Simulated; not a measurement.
Frontier orbitals of `FC1N[SiH2]1`.

Z-matrix (Å, degrees):
```
C
N 1 1.422
Si 1 1.850 2 61.2
F 1 1.380 2 114.9 3 116.1
H 1 1.091 2 118.4 3 -114.4
H 2 1.006 1 124.7 3 143.5
H 3 1.478 1 123.7 2 97.3
H 3 1.483 1 120.1 2 -105.1
```

Total charge 0; spin multiplicity 1. Geometry: relaxed with PBE0-D4/def2-TZVP. Basis def2-TZVPP, the Gaussian-basis code of the program.

```
functional  HOMO (eV)  LUMO (eV)
   r2SCAN0      -7.71      -0.28
```

Question: Give HOMO and LUMO (eV) with LDA (SPW92), PBE, revPBE, BLYP, r2SCAN, B97M-V, PBE0, B3LYP, r2SCANh, HSE06 (plane-wave form), BHLYP, CAM-B3LYP, LC-ωPBE, ωB97X-V, ωB97M-V, HF. (An estimate is asked.)

Answer: the program gave:
```json
{"functional": "LDA (SPW92)", "HOMO": "-6.42", "LUMO": "-1.48"}
{"functional": "PBE", "HOMO": "-6.25", "LUMO": "-1.29"}
{"functional": "revPBE", "HOMO": "-6.19", "LUMO": "-1.21"}
{"functional": "BLYP", "HOMO": "-6.13", "LUMO": "-1.20"}
{"functional": "r2SCAN", "HOMO": "-6.49", "LUMO": "-0.99"}
{"functional": "B97M-V", "HOMO": "-6.58", "LUMO": "-1.15"}
{"functional": "PBE0", "HOMO": "-7.55", "LUMO": "-0.46"}
{"functional": "B3LYP", "HOMO": "-7.33", "LUMO": "-0.71"}
{"functional": "r2SCANh", "HOMO": "-6.98", "LUMO": "-0.70"}
{"functional": "HSE06 (plane-wave form)", "HOMO": "-7.15", "LUMO": "-0.84"}
{"functional": "BHLYP", "HOMO": "-8.76", "LUMO": "0.35"}
{"functional": "CAM-B3LYP", "HOMO": "-8.93", "LUMO": "0.50"}
{"functional": "LC-ωPBE", "HOMO": "-10.25", "LUMO": "1.68"}
{"functional": "ωB97X-V", "HOMO": "-9.90", "LUMO": "1.55"}
{"functional": "ωB97M-V", "HOMO": "-9.79", "LUMO": "1.26"}
{"functional": "HF", "HOMO": "-10.62", "LUMO": "2.44"}
```

B3LYP here is the variant with VWN-RPA as its local correlation; programs differ in this. LC-ωPBE has ω = 0.4 bohr⁻¹. Positive LUMOs are unbound and depend on the basis.

Wall times of runs on this molecule (8 atoms): LC-wPBE/def2-TZVPP single point, 2.5 s; PBE0-D4/def2-TZVPP single point, 3.7 s; wB97X-V/def2-TZVPP single point, 8 s; wB97M-V/def2-TZVPP single point, 11 s; PBE0-D4/def2-TZVP relaxation, 71 s; PBE0-D4/def2-TZVP vibrational analysis, 98 s. They ran on 2 threads of Arm Neoverse V1. The hosts were shared, so the times are rough. The program was a development build.
